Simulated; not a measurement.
Ac29+, 60 electrons, occupied as [Kr] 4d10 4f14.

All-electron calculation, scalar-relativistic Kohn-Sham, exchange-only LDA, spin-polarised, spherical densities, point nucleus. Program: a radial shooting solver on a logarithmic mesh with Libxc functionals.

Energy parts (hartree):
| part | energy |
|---|---|
| total | -25306.7214 |
| kinetic | 29450.3773 |
| electron-nucleus | -61979.2184 |
| Hartree | 7615.6461 |
| exchange | -393.5264 |

Orbitals (lengths in bohr, moments of r in powers of bohr; r(90%) holds 90 % of the orbital's charge):
orbital  occ.  eigenvalue (hartree)      <r^2>  r(90%)
1s          2             -3964.342  0.0002870  0.0264
2s          2             -756.2201   0.004305  0.0939
2p          6             -639.8380   0.003788  0.0909
3s          2             -210.1886    0.02753   0.228
3p          6             -177.5856    0.02917   0.237
3d         10             -147.9901    0.02419   0.223
4s          2             -73.12861     0.1264   0.478
4p          6             -62.33995     0.1452   0.516
4d         10             -51.05572     0.1562   0.544
4f         14             -38.96084     0.1510   0.554

The highest occupied level is 4f at -1060.2 eV. The density falls to 0.001 e/bohr^3 at r = 1.19 bohr. For comparison, the ionisation energy in NIST's Atomic Spectra Database is 1030 eV (theoretical). In exact Kohn-Sham theory the highest level is minus the ionisation energy, but local and semilocal functionals leave it too shallow, through self-interaction and a potential that decays too fast; potentials with the right tail come closer.

Beside tabulated values, note that scalar-relativistic runs lack spin-orbit coupling.

Timing: the run behind this needed 0.24 s of wall time on one thread (processor not recorded).
